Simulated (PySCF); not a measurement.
Isomers of CH4S4. Isolated molecules, 0 K electronic values unless said otherwise. One relaxed conformer stands for each flexible species; it need not be the lowest. Strings in code marks are SMILES.

Quantity: electronic energy of isomers of CH4S4 relative to `CSSSS`, in kcal/mol.

Level 1: PBE-D3(BJ)/def2-TZVP // PBE0-D3(BJ)/def2-TZVP (PySCF)
Level 2: M06-2X/6-31G* // PBE0-D3(BJ)/def2-TZVP (PySCF)
Level 3: PBE/6-31G* // PBE0-D3(BJ)/def2-TZVP (PySCF)
Level 4: SVWN5/6-31G* // PBE0-D3(BJ)/def2-TZVP (PySCF)

| species | level 1 | level 2 | level 3 | level 4 |
|---|---|---|---|---|
| `SC(S)(S)S` | 31.9 | ___ | 29.6 | 25.4 |
| `SCSSS` | 9.51 | ___ | 8.24 | 6.97 |
| `SSC(S)S` | ___ | 14.2 | 19.6 | 16.5 |
| `SSCSS` | ___ | 6.17 | 10.6 | 9.40 |

**Question.** Fill in the missing entries.

**Answer.** 
- `SC(S)(S)S`, level 2: 23.4
- `SCSSS`, level 2: 5.98
- `SSC(S)S`, level 1: 21.0
- `SSCSS`, level 1: 11.5
